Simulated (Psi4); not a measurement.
GeI, charge +1, singlet, geometry from GFN2-xTB (a state made from the parent by changing its charge) (core potentials on I); B3LYP/def2-SV(P) (Psi4 1.11).

Input for Psi4:
```
memory 2 GB

molecule {
1 1
  Ge   -0.00000000   -0.00000000   -1.52512381
  I     0.00000000    0.00000000    0.92082947
}

set basis def2-sv(p)

energy('b3lyp')
print_variables()
```

**Question.** What does Psi4 print? Leave out banner, timings and long lists.

**Answer.** 
```
   => Loading Basis Set <=

    Name: DEF2-SV(P)
    Role: ORBITAL
    Keyword: BASIS

    !!!  WARNING: ECP capability is in beta. Please check occupations closely.  !!!

         ---------------------------------------------------------
                                   SCF
               by Justin Turney, Rob Parrish, Andy Simmonett
                          and Daniel G. A. Smith
                              RKS Reference
         ---------------------------------------------------------

  ==> Geometry <==

    Molecular point group: c2v
    Full point group: C_inf_v

    Geometry (in Angstrom), charge = 1, multiplicity = 1:

       Center              X                  Y                   Z               Mass
    ------------   -----------------  -----------------  -----------------  -----------------
         GE           0.000000000000     0.000000000000    -1.545631296672    73.921177761000
         I            0.000000000000     0.000000000000     0.900321983328   126.904471900000

  Running in c2v symmetry.

  Rotational constants: A = ************  B =      0.06032  C =      0.06032 [cm^-1]
  Rotational constants: A = ************  B =   1808.39901  C =   1808.39901 [MHz]
  Nuclear repulsion =  173.078436124503583

  Charge       = 1
  Multiplicity = 1
  Electrons    = 56
  Nalpha       = 28
  Nbeta        = 28

  ==> Algorithm <==

  SCF Algorithm Type is DF.
  DIIS enabled.
  MOM disabled.
  Fractional occupation disabled.
  Guess Type is SAD.
  Energy threshold   = 1.00e-06
  Density threshold  = 1.00e-06
  Integral threshold = 1.00e-12

  ==> Primary Basis <==

  Basis Set: DEF2-SV(P)
    Blend: DEF2-SV(P)
    Number of shells: 22
    Number of basis functions: 58
    Number of Cartesian functions: 63
    Spherical Harmonics?: true
    Max angular momentum: 2

  Core potential: DEF2-SV(P)
    Number of shells: 4
    Number of ECP primitives: 29
    Number of ECP core electrons: 28
    Max angular momentum: 3

  ==> DFT Potential <==

   => LibXC <=

    Version 7.1.2
    S. Lehtola, C. Steigemann, M. J. T. Oliveira, and M. A. L. Marques,  SoftwareX 7, 1–5 (2018) (10.1016/j.softx.2017.11.002)

   => Composite Functional: B3LYP <=

    B3LYP Hyb-GGA Exchange-Correlation Functional

    P. J. Stephens, F. J. Devlin, C. F. Chabalowski, and M. J. Frisch,  J. Phys. Chem. 98, 11623 (1994) (10.1021/j100096a001)

    Deriv               =              1
    GGA                 =           TRUE
    Meta                =          FALSE

[...]
   @DF-RKS iter   5: -2374.32199450587541   -5.70139e-02   5.61181e-04 DIIS/ADIIS
   @DF-RKS iter   6: -2374.32223499796964   -2.40492e-04   1.43912e-04 DIIS/ADIIS
   @DF-RKS iter   7: -2374.32224999838536   -1.50004e-05   1.49856e-05 DIIS
   @DF-RKS iter   8: -2374.32225011855826   -1.20173e-07   5.09283e-06 DIIS
   @DF-RKS iter   9: -2374.32225014478672   -2.62285e-08   5.60663e-07 DIIS
  Energy and wave function converged.

  ==> Post-Iterations <==

   Electrons on quadrature grid:
      Ntotal   =   55.9999911178 ; deviation = -8.882e-06

    Orbital Energies [Eh]
    ---------------------

    Doubly Occupied:

[...]
       6B1    -0.511113

    Virtual:

[...]
    Final Occupation by Irrep:
             A1    A2    B1    B2
    DOCC [    14,    2,    6,    6 ]
    NA   [    14,    2,    6,    6 ]
    NB   [    14,    2,    6,    6 ]

  @DF-RKS Final Energy: -2374.32225014478672

   => Energetics <=

    Nuclear Repulsion Energy =            173.0784361245035825
    One-Electron Energy =               -3742.6133959360381596
    Two-Electron Energy =                1276.6749279419730101
    DFT Exchange-Correlation Energy =     -81.4622182752255668
    Empirical Dispersion Energy =           0.0000000000000000
    VV10 Nonlocal Energy =                  0.0000000000000000
    Total Energy =                      -2374.3222501447871764

Computation Completed

Properties will be evaluated at   0.000000,   0.000000,   0.000000 [a0]

Properties computed using the SCF density matrix

 Multipole Moments:

 ------------------------------------------------------------------------------------
     Multipole            Electronic (a.u.)      Nuclear  (a.u.)        Total (a.u.)
 ------------------------------------------------------------------------------------

 L = 1.  Multiply by 2.5417464519 to convert [e a0] to [Debye]
 Dipole X            :          0.0000000            0.0000000            0.0000000
 Dipole Y            :          0.0000000            0.0000000            0.0000000
 Dipole Z            :         49.4378499          -50.9321856           -1.4943357
 Magnitude           :                                                    1.4943357

 ------------------------------------------------------------------------------------

  Variable Map:
  ----------------------------------------------------------------------------
[...]
  Array Variable Map:
  ----------------------------------------------------------------------------
[...]
[...]
```
